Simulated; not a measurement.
# 1,2-elimination

Start structure (CH₇GaOSi, singlet), relaxed at PBE0-D4/def2-TZVP:

| atom | x (Å) | y (Å) | z (Å) |
| --- | --- | --- | --- |
| Ga1 | -0.1527 | 0.3220 | -0.3216 |
| Si2 | 1.6236 | -1.1522 | 0.3964 |
| O3 | 0.1551 | 1.3069 | -1.7943 |
| H4 | 1.0104 | 1.1628 | -2.2031 |
| C5 | -1.9225 | 0.6490 | 0.4510 |
| H6 | 2.7270 | -0.3645 | 1.0166 |
| H7 | 1.1590 | -2.1494 | 1.3996 |
| H8 | 2.2014 | -1.8962 | -0.7584 |
| H9 | -2.4435 | 1.4216 | -0.1156 |
| H10 | -1.8379 | 0.9658 | 1.4932 |
| H11 | -2.5201 | -0.2658 | 0.4362 |

The step: CH₇GaOSi ([CH3][Ga]([OH])[SiH3]) → CH₃GaO ([CH3][Ga][O]) + SiH₄; bonds formed: Si2–H4; bonds broken: Ga1–Si2, O3–H4. Program: an electronic-structure code. Basis: def2-TZVPP and def2-QZVPP. Cores are frozen in the correlated methods. Filled d shells of the heavier atoms are correlated. The def2 sets are not built for correlating such inner shells, so the correlated values are less sure here. Extrapolation: Hartree–Fock as exp(−7.88 √X), correlation as X^−2.97. Energies below are by CCSD(T) at an estimated basis limit (MP2 extrapolated from triple and quadruple zeta, plus CCSD(T) − MP2 in triple zeta).

What are the electronic barrier and the energy of the step, from the start structure to the end structure? (An estimate is asked for; the value comes from the calculation.)

Computed: Barrier 299.1 kJ/mol; step energy 192.6 kJ/mol (uphill); reverse barrier, their difference, 106.5 kJ/mol. Barrier and step energy count from the start structure, the reverse barrier from the end structure.

The saddle point: One imaginary mode of 1499i cm⁻¹.
| pair | start (Å) | saddle (Å) | end (Å) |
| --- | --- | --- | --- |
| Si2–H4 | 3.53 | 1.77 | 1.49 |
| Ga1–Si2 | 2.42 | 2.94 | 3.98 |
| O3–H4 | 0.96 | 1.41 | 3.15 |

Zero-point energy (harmonic, PBE0-D4): ZPE is 193.4 kJ/mol at the start and 176.0 kJ/mol at the saddle, so the barrier goes from 299.1 to 281.7 kJ/mol.

T1 diagnostic: at most 0.023. The start structure is not quite a true minimum (one mode of 33i cm⁻¹). The end structure is not quite a true minimum (one mode of 27i cm⁻¹).

Labels in which every atom is bracketed show which atoms are joined, not bond orders.

For scale, one of the runs: CCSD(T)/def2-TZVPP, 250 basis functions, launched by `dft run in.yaml --threads 8 --pin off --events-out ev --progress --plain --max-ram 19148MiB`. Time: 91 s of wall clock on 8 CPU threads of an Arm Neoverse V2; the host was shared. Peak host memory: 5.2 GiB.
